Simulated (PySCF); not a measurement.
Several orderings of computed values.

Species are written as SMILES; each is one conformer at its optimised geometry, gas phase, non-relativistic unless stated; the electronic structure was computed with PySCF and density fitting.

Dipoles, sizes and rotational constants follow the conformer. The torsions of the flexible species, by atom-mapped SMILES:
- `[CH3:1][O:2][C:3]1=[CH:4][C:5](=[O:6])[CH:7]=[CH:8][C:9]1=[O:10]`: C1–O2–C3–C4 180°
- `[CH3:1]/[CH:2]=[CH:3]/[CH2:4][SiH2:5][SiH2:6][NH:7][CH3:8]`: C2–C3–C4–Si5 -100°, C3–C4–Si5–Si6 61°, C4–Si5–Si6–N7 -174°, Si5–Si6–N7–C8 -54°
- `[CH3:1][CH2:2][CH2:3][c:4]1[cH:5][cH:6][cH:7][cH:8][cH:9]1`: C1–C2–C3–C4 -67°, C2–C3–C4–C5 97°
- `[CH3:1][SiH2:2]/[CH:3]=[CH:4]/[SiH2:5][N:6]([CH3:7])[CH3:8]`: C1–Si2–C3–C4 -137°, C3–C4–Si5–N6 142°, C4–Si5–N6–C7 163°
- `[CH3:1]/[CH:2]=[C:3](/[F:4])[CH2:5][O:6][CH2:7][CH3:8]`: C2–C3–C5–O6 48°, C3–C5–O6–C7 68°, C5–O6–C7–C8 -179°
- `[CH2:1]=[C:2]([CH3:3])[C@H:4]([F:5])[CH2:6][O:7][CH3:8]`: C1–C2–C4–F5 27°, C2–C4–C6–O7 -72°, C4–C6–O7–C8 180°
- `[CH3:1]/[C:2](=[C:3](\[SiH3:4])[C:5](=[O:6])[Cl:7])[CH:8]([CH3:9])[CH3:10]`: C2–C3–C5–O6 -110°, C1–C2–C8–C9 -49°
- `[CH3:1][O:2][Si:3]([F:4])([O:5][CH3:6])[C:7]([F:8])([F:9])[F:10]`: C1–O2–Si3–F4 -69°, O2–Si3–O5–C6 -179°, O2–Si3–C7–F8 -178°

(1) Rank by smallest rotational constant, lowest first (GFN2-xTB).
A. `[S-]c1ccccc1`
B. `C(C)OC/C(F)=C\C`
C. `[SiH2]([SiH2]NC)C/C=C/C`
D. `c1cccc(c1)CCC`
E. `COC1=CC(=O)C=CC1=O`
F. `C[SiH2]/C=C/[SiH2]N(C)C`

(2) Rank by HOMO–LUMO gap, lowest first (PBE0/pcSseg-1 at GFN2-xTB geometries).
A. `C/C(=C(\[SiH3])C(=O)Cl)C(C)C`
B. `C[SiH2]/C=C/[SiH2]N(C)C`
C. `C/C=C/C[SiH2][SiH2]NC`
D. `CO[Si](F)(OC)C(F)(F)F`
E. `[C@H](F)(C(=C)C)COC`
F. `CCCc1ccccc1`
G. `C/C=C(/F)COCC`

(3) By how much do the two ends of that ranking differ?

(4) Rank by HOMO energy, lowest first (PBE0/pcSseg-1 at GFN2-xTB geometries).
A. `C=C(C)[C@H](F)COC`
B. `CO[Si](F)(OC)C(F)(F)F`
C. `COC1=CC(=O)C=CC1=O`
D. `C/C(=C(\[SiH3])C(=O)Cl)C(C)C`

(5) Give the two extremes of that set in hartree.

(6) Rank by dipole moment, lowest first (PBE0/pcSseg-1 at GFN2-xTB geometries).
A. `C/C(=C(\[SiH3])C(=O)Cl)C(C)C`
B. `COC1=CC(=O)C=CC1=O`
C. `C/C=C/C[SiH2][SiH2]NC`
D. `C=C(C)[C@H](F)COC`

(7) By how much do the two ends of that ranking differ?

## Answers

(1) F (0.421 GHz), C (0.534 GHz), E (0.754 GHz), D (0.966 GHz), B (1.046 GHz), A (1.280 GHz).

(2) B (5.51 eV), A (6.20 eV), C (6.38 eV), F (6.88 eV), G (7.39 eV), E (7.54 eV), D (10.01 eV).

(3) By 4.50 eV, between `CO[Si](F)(OC)C(F)(F)F` and `C[SiH2]/C=C/[SiH2]N(C)C`.

(4) B (-9.06 eV), D (-7.59 eV), C (-7.42 eV), A (-7.20 eV).

(5) `CO[Si](F)(OC)C(F)(F)F`: -0.333 Eh; `C=C(C)[C@H](F)COC`: -0.265 Eh.

(6) C (0.84 D), D (2.10 D), B (2.51 D), A (3.94 D).

(7) By 3.10 D, between `C/C(=C(\[SiH3])C(=O)Cl)C(C)C` and `C/C=C/C[SiH2][SiH2]NC`.

Cost: 9 timed runs behind this (PBE0/pcSseg-1 NMR shielding; inputs of 12 to 23 atoms) took 12 to 79 s of wall time each (median 53 s), on one thread of various Arm Neoverse processors (where recorded). Some hosts were shared, so the times are rough.
